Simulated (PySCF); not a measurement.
Correlation energy of Am⁺ (americium, charge +1)

[Rn] 5f7 7s1, high-spin 9S determinant. Calculation: PySCF 2.14, in cc-pVDZ-X2C; scalar relativity by spin-free X2C-1e. Frozen: [Xe] 4f14 5d10; 16 electrons correlated.

```
  level  correlation energy (mhartree)
   CCSD                        -443.88
    (T)                         -14.28
CCSD(T)                        -458.16
```

Diagnostics: T1 = 0.012, D1 = 0.0472, largest double amplitude 0.019.

Problem. Is a single reference adequate?

Solution. Yes, within this model without spin-orbit coupling: T1 lies below 0.03 and no double amplitude reaches 0.07.
